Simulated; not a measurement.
## A rate constant, worked out

An elementary step of SiN2H6S, closed shell (SiN₂H₆S ([NH2][SiH]([NH2])[SH]) → SiN₂H₄S ([NH2][Si]([NH2])[S]) + H₂; Si–H, S–H broken or loosened, H–H formed or tightened). The start structure is the reactant molecule, and the electronic barrier above it is 1.906 eV by CCSD(T) at an estimated basis limit (MP2 extrapolated from triple and quadruple zeta, plus CCSD(T) − MP2 in triple zeta). Basis: def2-TZVPP and def2-QZVPP; cores frozen in the correlated methods. Extrapolation: Hartree–Fock as exp(−7.88 √X), correlation as X^−2.97. Harmonic wavenumbers at PBE0-D4/def2-TZVP, in cm⁻¹:

Start: 167, 199, 242, 280, 298, 367, 398, 443, 494, 708, 745, 805, 822, 888, 900, 958, 1570, 1579, 2193, 2719, 3600, 3616, 3697, 3718.

Saddle: 1165i, 138, 208, 237, 291, 310, 376, 404, 484, 631, 743, 813, 910, 958, 985, 1023, 1562, 1579, 1717, 1751, 3618, 3621, 3722, 3723.

Question: Work out the transition-state-theory rate constant at 400 K from these numbers alone (harmonic vibrations; rotation, path degeneracy and anharmonicity left out), and the Wigner tunnelling factor. Use 1 cm⁻¹ = 1.2398 × 10⁻⁴ eV and k_B = 8.617 × 10⁻⁵ eV/K.

Answer: Zero-point energies, half the sums: start 31406/2 cm⁻¹ = 1.9469 eV; saddle, real modes only, 29804/2 cm⁻¹ = 1.8476 eV.
Barrier with zero-point energy: 1.906 + 1.8476 − 1.9469 = 1.8067 eV.
k_BT = 0.03447 eV, so the barrier is 52.41 k_BT.
Vibrational partition functions from the zero-point level, ln q = −Σ ln(1 − exp(−hν/k_BT)): start 4.263, saddle 4.096.
k = (k_BT/h) exp(ln q‡ − ln q) exp(−E0/k_BT), with log₁₀(k_BT/h in s⁻¹) = 12.92: log₁₀ k = 12.92 + (-0.167 − 52.41)/2.3026 = -9.91, so k ≈ 1 × 10^(-10) s⁻¹.
Wigner factor: 1 + (hν‡/k_BT)²/24 = 1 + (4.19)²/24 = 1.73, too large for this simple formula to be trusted. A change of 1 kcal/mol (0.043 eV) in the barrier would change k by a factor of 3.5 at this temperature.

No T1 diagnostic of these runs exceeds 0.013.

Labels in which every atom is bracketed show which atoms are joined, not bond orders.

For scale, one of the runs: CCSD(T)/def2-TZVPP, 230 basis functions (an equivalent command: `dft run in.yaml --threads 4`). Hardware: 4 CPU threads, shared host. Wall time 63 s; peak host memory 3.7 GiB.
